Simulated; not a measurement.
Species: H$_{6}$NSi$_{2}$, SMILES `[SiH3][N+][SiH3]` (charge 1, multiplicity 3).

### Question
Give a relaxed geometry from B3LYP-D3(BJ)/def2-TZVP.

### Answer
This is not unique; one that fits is the end point of this relaxation (other conformers can exist; outside a Z-matrix the atoms follow the SMILES, hydrogens last).
Z-matrix (Å, degrees):
```
N
Si 1 1.7875
H 2 1.4770 1 103.08
H 2 1.4770 3 115.04 1 111.40
H 2 1.4770 3 115.04 4 137.20
Si 1 1.7875 4 145.85 2 179.99
H 6 1.4770 1 103.08 4 79.09
H 6 1.4770 7 115.04 1 -111.40
H 6 1.4770 7 115.04 8 -137.20
```
